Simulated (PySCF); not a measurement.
A series of derivatives of C=C([SiH2]F)SC

Parent skeleton `[CH2:1]=[C:2]([SiH2:3][F:4])[S:5][CH3:6]`; one hydrogen on atom 1 is replaced by X. Hydrogens on one atom are averaged.

How the numbers were obtained: NMR shieldings at PBE0/pcSseg-1/GIAO, GFN2-xTB structure, in PySCF 2.14 (averaged over atoms made equivalent by symmetry, fast rotation or ring inversion, a single conformation, non-relativistic Hamiltonian, in vacuum).

Chemical shifts δ = σref − σ; ¹³C (σ = 186.93 ppm), ²⁹Si (σ = 349.16 ppm), ¹H (σ = 31.72 ppm) vs TMS; ¹⁹F (σ = 170.95 ppm) vs CFCl3; CS2 for ³³S (σ = 503.73 ppm), all at this level.

Task: Give δ (ppm) for X = CH3, cPr, cBu, nPr, SCH3, SSiH3, CHF2, isopropenyl.

Result: 
```tsv
X	SMILES	C1	C2	Si3	F4	S5	C6	H(C1)	H(Si3)	H(C6)
CH3	C/C=C(/[SiH2]F)SC	145.0	137.5	-11.6	-231.9	8.8	18.0	6.51	5.45	2.21
cPr	CS/C(=C/C1CC1)[SiH2]F	146.4	134.1	-6.5	-219.4	28.2	19.3	4.90	5.32	2.13
cBu	CS/C(=C/C1CCC1)[SiH2]F	148.6	136.0	-8.1	-216.9	21.9	19.2	5.79	5.22	2.20
nPr	CCC/C=C(\[SiH2]F)SC	142.7	136.8	-8.5	-216.6	26.4	19.3	5.80	5.24	2.16
SCH3	CS/C=C(/[SiH2]F)SC	169.3	126.6	-26.6	-219.2	-58.3	20.2	7.26	5.08	2.10
SSiH3	CS/C(=C/S[SiH3])[SiH2]F	143.5	141.7	-8.3	-227.9	58.5	22.9	6.73	5.59	2.43
CHF2	CS/C(=C/C(F)F)[SiH2]F	135.5	152.8	-5.2	-224.1	44.8	19.8	6.02	5.31	2.30
isopropenyl	C=C(C)/C=C(\[SiH2]F)SC	143.1	138.1	-7.2	-207.8	49.9	20.0	6.34	5.34	2.26
```

Task: Which position responds most, and to which substituents?

Result: S5: from -58.3 ppm with SCH3 to 58.5 ppm with SSiH3.

Unscaled 19F shifts against computed CFCl3 carry errors that often reach 10 to 50 ppm.

Timing: 8 timed runs behind this (PBE0/pcSseg-1 NMR shielding; inputs of 16 to 23 atoms) took 61 s to 1.8 min of wall time each (median 1.7 min), on one thread of Arm Neoverse N1 or Intel Xeon at 2.5 GHz. The hosts were shared with other jobs, which can slow a run.
